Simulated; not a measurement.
Results of a calculation; reference values are marked as such.
Species: Fr XIII. Configuration: [Xe] 4f14 5d7 (the NIST ground configuration).

Level of theory: scalar-relativistic Kohn-Sham, LDA (Slater exchange, VWN5 correlation), spin-polarised, spherical densities, finite nucleus; open shells are filled with parallel spins first (spin-orbit coupling, left out, can overturn this in heavy ions); Fermi nuclear charge, rms radius 5.6951 fm (a radial shooting solver on a logarithmic mesh with Libxc functionals).

Energy parts (eV):
part                       energy
total                  -658354.60
kinetic                 757216.24
electron-nucleus      -1638581.37
Hartree                 234118.29
exchange-correlation    -11107.76

Orbitals (lengths in bohr, moments of r in powers of bohr):
orbital,occ.,eigenvalue (eV),<1/r>,<r>
1s up,1,-101434.0,111.2,0.01481
1s down,1,-101434.0,111.2,0.01481
2s up,1,-18724.03,26.19,0.06226
2s down,1,-18723.50,26.19,0.06226
2p up,3,-15873.58,22.50,0.05720
2p down,3,-15873.12,22.50,0.05720
3s up,1,-4767.814,9.690,0.1606
3s down,1,-4767.517,9.690,0.1606
3p up,3,-3964.033,8.637,0.1636
3p down,3,-3963.720,8.637,0.1636
3d up,5,-3203.233,8.065,0.1484
3d down,5,-3202.805,8.065,0.1484
4s up,1,-1301.268,4.211,0.3502
4s down,1,-1300.722,4.210,0.3502
4p up,3,-1037.698,3.751,0.3749
4p down,3,-1037.147,3.751,0.3749
4d up,5,-751.5351,3.386,0.3908
4d down,5,-750.8946,3.387,0.3906
4f up,7,-440.6576,3.031,0.3951
4f down,7,-439.9403,3.033,0.3945
5s up,1,-412.1085,1.876,0.7379
5s down,1,-409.5483,1.881,0.7366
5p up,3,-331.3372,1.642,0.8221
5p down,3,-328.4748,1.646,0.8212
5d up,5,-239.7900,1.383,0.9505
5d down,2,-236.8186,1.383,0.9513

The highest occupied level is 5d down at -236.82 eV. The electron density at the nucleus is 4.439e+06 e/bohr^3 (large components only). The spin density at the nucleus is -33.16 e/bohr^3 (1s -1.54, 2s -6.15, 3s -0.43, 4s 3.44, 5s -28.47). Spin moment in Bohr magnetons: 3. For comparison, the ionisation energy in NIST's Atomic Spectra Database is 245 eV (theoretical). In exact Kohn-Sham theory the highest level is minus the ionisation energy, but local and semilocal functionals leave it too shallow, through self-interaction and a potential that decays too fast; potentials with the right tail come closer. The density falls to 0.001 e/bohr^3 at r = 2.18 bohr. Summed over all electrons, <r^2> = 18.97 bohr^2, which gives a Langevin (diamagnetic) susceptibility term of -15 x 10^-6 cm^3/mol.

Run time: the run behind this took 0.29 s (wall time) on one thread (processor not recorded).
